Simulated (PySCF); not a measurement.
In2(mu-F)2(F)4 (F₆In₂), SMILES [F][In]([F])[F].[F][In]([F])[F] (of the two monomers; the molecule is their bridged dimer), neutral, multiplicity 1.

Geometry: B3LYP-D3(BJ)/def2-SVP. The isomer is the one that the SMILES or the coordinates give; other isomers of the formula were not compared. The def2 effective core potentials stand for the cores of In; spin–orbit coupling is left out.

Computed with C-PCM-ωB97X/def2-SVP run with PySCF.

The values are the electrostatic part of the solvation free energy, E(continuum) − E(gas) at the gas-phase geometry, in a cavity of scaled van der Waals radii (PySCF's table); cavitation and dispersion terms are not included. A continuum can't describe solvent molecules that bind to the metal. In vacuum the orbital gap is 12.07 eV. The dipole moment in vacuum is 0.00 D.

Task: Estimate the values in water (ε = 78.36), n-hexane (ε = 1.88), dimethylsulfoxide (ε = 46.83). (Estimate from the structure and the level; the computed values follow.)

Result: 
```csv
solvent,ε,ΔG(elec) (kcal/mol),dipole (D),gap (eV)
water,78.36,-17.6,0.00,12.40
n-hexane,1.88,-8.0,0.00,12.22
dimethylsulfoxide,46.83,-17.5,0.00,12.40
```
